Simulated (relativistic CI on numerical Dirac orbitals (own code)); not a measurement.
Computed by Dirac-Coulomb-Breit CI, orbitals from a KLI potential per configuration, model QED (radiative potential, 1s self-energy scaled to tabulated hydrogen-like ionisation energies), unscaled Slater integrals (own radial code, finite nucleus).

The strongest absorption lines from the ground level of an ion, among the configurations computed and to levels below about 8850 eV (vacuum wavelength in nm, gf): 0.18426 (0.46), 0.21081 (0.068), 0.22840 (1.7), 0.23346 (0.15), 0.27730 (0.47), 0.68277 (0.82), 1.7518 (0.54), 3.4245 (0.015).

Problem. Which ion is it?
A. Pa73+
B. Cn94+
C. Cf82+
D. Cf80+

Solution. D. Cf80+ has 18 electrons and the ground level 3s²3p⁶ ¹S0; the strongest line goes to 3s²3p⁵4d ¹P°1. The pattern of lines fixes the number of electrons, and along that sequence the line energies rise steadily with the charge (about as its square where n changes within one kind of shell, about linearly where n is kept but much faster in heavy ions where fine structure, which grows about as Z⁴, sets the gap, and irregularly where shells cross), which fixes Z. Configurations outside the model, such as inner-shell arrays, can give stronger lines. At this charge energies of transitions that change n are usually good to better than 1 %, and those within a shell (Δn = 0) to a few per cent.

LS names give the leading component of a level, which can be under half, so a name can repeat, a term be missing and a line seem to break the LS rules.

Cost: the calculation behind this took 2.5 s on one thread of Arm Neoverse N1. The host was shared, so the time is rough.
